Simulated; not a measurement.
Values are calculated unless marked as measured or tabulated.
No, configuration [Rn] 5f14 7s2. Code: a radial shooting solver on a logarithmic mesh with Libxc functionals. Model: non-relativistic Kohn-Sham, exchange-only B88, spin-polarised, spherical densities, point nucleus; relativity is left out, which matters for an element this heavy.

Unscreened Slater integrals over Kohn-Sham orbitals (cm^-1). They are taken over the spin-up orbitals.

integral    value
F0(7s,7s)   42552
F0(7s,5f)   55544
G3(7s,5f)  1499.0
F0(7s,6p)   53770
G1(7s,6p)  3071.8
F0(7s,6s)   54292
G0(7s,6s)  1698.0
F0(5f,5f)  205750
F2(5f,5f)  102120
F4(5f,5f)   66852
F6(5f,5f)   49182
F0(5f,6p)  138630
F2(5f,6p)   52708
G2(5f,6p)   27463
G4(5f,6p)   21002
F0(5f,6s)  152990
G3(5f,6s)   31329
F0(6p,6p)  116630
F2(6p,6p)   63469
F0(6p,6s)  123780
G1(6p,6s)   84804
F0(6s,6s)  132730

The run behind this took 0.49 s of wall time on one thread (processor not recorded).
